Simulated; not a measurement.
Harmonic frequencies (cm⁻¹) at PBE0-D4/def2-TZVP from the program: 88, 138, 161, 179, 387, 530, 553, 565, 621, 668, 871, 1564, 2008, 3543, 3640.

Each molecule was computed in one conformer, which needn't be the lowest.

Task: Which molecule is it?
A. `N#[C][Sn]([F])([Cl])[Cl]`
B. `[F][SnH]([Cl])[GeH3]`
C. `O=C=[N][SnH2][F]`
D. `[NH2][SnH]([F])[Cl]`

Result: D.

Wall-clock times of runs on species here: PBE0-D4/def2-TZVP vibrational analysis (4 runs), 58 s to 2.2 min each. They ran on 2 to 4 threads of Arm Neoverse V1 or Arm Neoverse V2 (where recorded). Some shared hosts; development build.
